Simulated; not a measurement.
Gas-phase electronic energies from the program, PBE0-D4/def2-TZVP geometries. CBS: MP2 limit from def2 TZ/QZ plus the TZ coupled-cluster correction, frozen cores. Functionals use def2-TZVPP. One conformer a species, not always the lowest.

Consider the formal exchange of groups at the Si–N bond: `F[SiH2]N[SiH2]Cl` + `C=CCC(F)S` → `F[SiH2]C(F)S` + `C=CCN[SiH2]Cl`.

`F[SiH2]N[SiH2]Cl`:

Z-matrix (Å, degrees):
```
Si
N 1 1.713
F 1 1.598 2 112.4
H 1 1.479 2 109.3 3 117.5
H 1 1.478 2 107.9 3 -118.1
Si 2 1.716 1 128.2 3 91.8
H 2 1.012 1 115.8 3 -78.8
Cl 6 2.058 2 112.8 1 -95.8
H 6 1.477 2 107.7 1 22.8
H 6 1.479 2 109.9 1 146.2
```

`C=CCC(F)S`:

Z-matrix (Å, degrees):
```
C
C 1 1.494
C 1 1.521 2 114.8
H 1 1.094 2 110.2 3 121.3
H 1 1.094 2 110.0 3 -120.2
C 2 1.325 1 124.2 3 99.9
H 2 1.087 1 116.6 3 -80.2
F 3 1.380 1 108.8 2 -70.3
S 3 1.800 1 115.8 2 55.2
H 3 1.095 1 109.7 2 172.7
H 6 1.084 2 121.5 1 -179.6
H 6 1.085 2 121.4 1 0.3
H 9 1.343 3 96.0 1 -55.0
```

`F[SiH2]C(F)S`:

```xyz
9

F    -0.556    1.659    1.273
Si   -0.936    0.397    0.373
C     0.537   -0.017   -0.737
F     0.109   -0.966   -1.664
S     1.966   -0.559    0.186
H    -1.198   -0.765    1.255
H    -2.119    0.751   -0.444
H     0.882    0.859   -1.296
H     1.316   -1.357    1.053
```

`C=CCN[SiH2]Cl`:

```xyz
14

C    -1.690   -0.109   -1.566
C    -1.760    0.069   -0.256
C    -0.592    0.244    0.663
N     0.681    0.348   -0.010
Si    2.114   -0.380    0.533
Cl    2.933    0.487    2.230
H    -0.735   -0.159   -2.077
H    -2.584   -0.223   -2.166
H    -2.732    0.104    0.232
H    -0.781    1.114    1.308
H    -0.554   -0.614    1.348
H     0.746    1.147   -0.623
H     3.130   -0.251   -0.534
H     1.823   -1.778    0.917
```

```
           species  r2SCAN-D4 energy (Eh)
`F[SiH2]N[SiH2]Cl`            -1196.91620
       `C=CCC(F)S`             -654.59634
    `F[SiH2]C(F)S`             -927.90458
   `C=CCN[SiH2]Cl`             -923.55906
```

Task: Work out ΔE.

Result: ΔE = (-927.90458) + (-923.55906) − (-1196.91620) − (-654.59634) = 0.04890 Eh = +1.33 eV. CCSD(T)/CBS gives +1.40 eV.

Largest T1 diagnostic among the species: 0.012.

From PBE to PBE0 (25 % exact exchange), in def2-TZVPP and without D4, ΔE moves by +0.08 eV.

Wall times of runs on species here (9 to 14 atoms): PBE0-D4/def2-TZVPP single point (4 runs), 2.1 to 17 s each on 2 to 4 threads, plus one NVIDIA H100 GPU for 2 of the runs; r2SCAN-D4/def2-TZVPP single point (4 runs), 2.9 to 21 s each on 2 to 4 threads, plus one NVIDIA H100 GPU for 2 of the runs; CCSD(T)/def2-TZVPP single point (4 runs), 4.6 s to 2.1 min each on 2 to 4 threads, plus one NVIDIA H100 GPU for 2 of the runs; PBE0-D4/def2-TZVP vibrational analysis, 1.9 min on 4 threads. They ran on AMD EPYC 7R13 or Arm Neoverse V1 (where recorded). Some hosts and some GPUs were shared with other jobs. The program was a development build.
